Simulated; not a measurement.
The same path of CH4BFO + H2 (10 atoms, charge 0, multiplicity 1) was run 3 times with different band settings. Lost on the way: B1–F2, H9–H10. Made: B1–H9, F2–H10.

All numbers below come from RKS PBE/6-31G*.

Relaxed end points:

```xyz
10
Properties=species:S:1:pos:R:3
B -0.111 -0.444 -0.377
F 0.109 -0.089 0.917
O 0.952 -0.899 -1.107
H 1.763 -0.901 -0.558
C -1.548 -0.336 -0.999
H -2.250 -1.006 -0.469
H -1.952 0.685 -0.880
H -1.563 -0.598 -2.068
H 0.535 2.936 1.945
H 0.420 2.225 1.731
```

```xyz
10
Properties=species:S:1:pos:R:3
B 0.164 0.383 -0.474
F -0.345 0.703 2.147
O 1.293 -0.381 -0.482
H 1.086 -1.306 -0.727
C -1.283 -0.096 -0.855
H -1.356 -1.155 -1.163
H -1.940 0.052 0.022
H -1.704 0.529 -1.665
H 0.387 1.551 -0.187
H 0.055 1.293 1.517
```

Common settings: optimiser quadratic models (default); start path through a guess of the saddle point; force threshold 0.03 eV/Å; iteration limit 60; end points relaxed.

| run | movable images | climbing image | spring |
| --- | --- | --- | --- |
| 1 | 7 | yes | 5.0 eV/Å² |
| 2 | 7 | yes | 0.5 eV/Å² |
| 3 | 8 | no | 5.0 eV/Å² |

(1) What does each run give, and how far can it be trusted?

Results:

(1) Run 1: converged after 27 iterations, highest image 2.231 eV above the first end. The profile has 2 maxima (images 5, 7) with wells between them (image 6): this band takes more than one step, which may be the mechanism or a detour left from its start path. Neighbouring images differ by up to 1.9 eV, so the band resolves the path poorly. A vibrational analysis at the climbing image gives one clearly imaginary mode, 904i cm⁻¹: a first-order saddle point.
Run 2: converged after 29 iterations, highest image 2.231 eV above the first end. The profile has 2 maxima (images 5, 7) with wells between them (image 6): this band takes more than one step, which may be the mechanism or a detour left from its start path. Neighbouring images differ by up to 1.9 eV, so the band resolves the path poorly. Another band between the same ends (7 images) ends at a top of the same energy, where a vibrational analysis finds 1 clearly imaginary mode.
Run 3: converged after 56 iterations, highest image 1.698 eV above the first end. The profile has 2 maxima (images 1, 8) with wells between them (image 2): this band takes more than one step, which may be the mechanism or a detour left from its start path. No image climbed, so the highest image needn't sit at the top of the path.
The orbitals stay closed-shell, which can raise the energy where a bond breaks towards radicals; this wasn't checked here.

Wall times: PBE/6-31G* relaxation (2 runs, 10 atoms), 40 to 56 s each; PBE/6-31G* vibrational analysis, 74 s; PBE/6-31G* path search (3 runs, 10 atoms), 6.1 to 14 min each. They ran on one thread of Arm Neoverse V1. Launch command: `dft run input.yaml --threads 1 --pin off --max-ram 2048MiB --backend cpu --events-out ev --progress --plain --runs-dir out`. Each time covers all that its run computed. The hosts were shared with other jobs. The program was a development build.
